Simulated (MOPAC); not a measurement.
MOPAC input (PM3):

```
PM3 PRECISE GNORM=0.05 LET XYZ GEO-OK AUX(PRECISION=9) THREADS=1
ClK

K    -0.00000000 1   -0.00000000 1   -1.27568700 1
Cl    0.00000000 1    0.00000000 1    1.42576800 1
```

From the output:

```
                                                       MOPAC v23.2.5 Linux

          FINAL HEAT OF FORMATION =        -47.31449 KCAL/MOL =    -197.96381 KJ/MOL

          COSMO AREA              =        143.05 SQUARE ANGSTROMS
          COSMO VOLUME            =        155.49 CUBIC ANGSTROMS

          GRADIENT NORM           =          0.00207          =       0.00146 PER ATOM
          IONIZATION POTENTIAL    =          8.464879 EV
          HOMO LUMO ENERGIES (EV) =         -8.465  0.125
          NO. OF FILLED LEVELS    =          4
          MOLECULAR WEIGHT        =         74.5513         POINT GROUP:  C*v

          MOLECULAR DIMENSIONS (Angstroms)

            Atom       Atom       Distance
           Cl     2    K     1     2.71560
           Cl     2    K     1     0.00000
            K     1   Cl     2     0.00000

          SCF CALCULATIONS        =          4

   ATOM   CHEMICAL          X               Y               Z
  NUMBER   SYMBOL      (ANGSTROMS)     (ANGSTROMS)     (ANGSTROMS)

     1       K          0.00000000  *   0.00000000  *  -1.28275909  *
     2      Cl          0.00000000  *  -0.00000000  *   1.43284009  *

                             CARTESIAN COORDINATES

   1    K        0.000000000     0.000000000    -1.282759093
   2   Cl        0.000000000    -0.000000000     1.432840093

           Empirical Formula: K Cl  =     2 atoms

      MOLECULAR POINT GROUP   :   C*v

                  EIGENVALUES
 -52.78913  -8.74688  -8.46488  -8.46488   0.12535   1.38036   1.38036   4.08455

              NET ATOMIC CHARGES AND DIPOLE CONTRIBUTIONS

  ATOM NO.   TYPE          CHARGE      No. of ELECS.   s-Pop       p-Pop
    1          K           0.773607        0.2264     0.02899     0.19740
    2         Cl          -0.773607        7.7736     1.96153     5.81208
 DIPOLE           X         Y         Z       TOTAL
 POINT-CHG.    -0.000     0.000   -10.091    10.091
 HYBRID         0.000     0.000    -1.060     1.060
 SUM            0.000     0.000   -11.151    11.151

          ATOMIC ORBITAL ELECTRON POPULATIONS

     Atom    s        px        py        pz
    1  K   0.02899   0.04790   0.04790   0.10161
    2 Cl   1.96153   1.95210   1.95210   1.90787

 **********************
 *                    *
 * JOB ENDED NORMALLY *
 *                    *
 **********************

 == MOPAC DONE ==
```

The geometry given is a B3LYP-D3(BJ)/def2-TZVP minimum.
